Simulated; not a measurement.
Species: the cerium ion Ce+. Configuration: [Xe] 4f2 5d1 (not the ground configuration).

Method: Dirac Kohn-Sham, PBEsol, spin-unpolarised, spherical densities, finite nucleus; open shells fill j = l - 1/2 first; Fermi nuclear charge, rms radius 4.8771 fm; computed with a radial shooting solver on a logarithmic mesh with Libxc functionals.

Energy parts (eV):
part                      energy
total                 -241125.29
kinetic                258643.78
electron-nucleus      -587508.61
Hartree                 93370.23
exchange-correlation    -5630.70

Orbitals (lengths in bohr, moments of r in powers of bohr; r(90%) holds 90 % of the orbital's charge):
orbital	occ.	eigenvalue (eV)	r(90%)
1s1/2	2	-40210.91	0.0443
2s1/2	2	-6433.740	0.163
2p1/2	2	-6075.437	0.145
2p3/2	4	-5629.108	0.153
3s1/2	2	-1382.117	0.409
3p1/2	2	-1230.236	0.403
3p3/2	4	-1142.522	0.420
3d3/2	4	-876.6293	0.394
3d5/2	6	-857.7786	0.399
4s1/2	2	-277.1065	0.918
4p1/2	2	-220.7792	0.958
4p3/2	4	-202.0170	0.998
4d3/2	4	-109.6052	1.12
4d5/2	6	-106.3418	1.13
4f5/2	2	-4.6076	2.38
4f7/2	0	-4.3298	2.45
5s1/2	2	-41.3231	2.24
5p1/2	2	-26.5038	2.58
5p3/2	4	-23.9745	2.71
5d3/2	1	-6.1731	4.83
5d5/2	0	-6.0046	4.93

The highest occupied level is 4f5/2 at -4.608 eV. The configuration is held as typed, so some empty levels lie below it. The density falls to 0.001 e/bohr^3 at r = 4.21 bohr. The electron density at the nucleus is 3.824e+05 e/bohr^3. Summed over all electrons, <r^2> = 56.15 bohr^2, which gives a Langevin (diamagnetic) susceptibility term of -44.5 x 10^-6 cm^3/mol.

Run time: the calculation behind this took 0.23 s on one thread (processor not recorded).
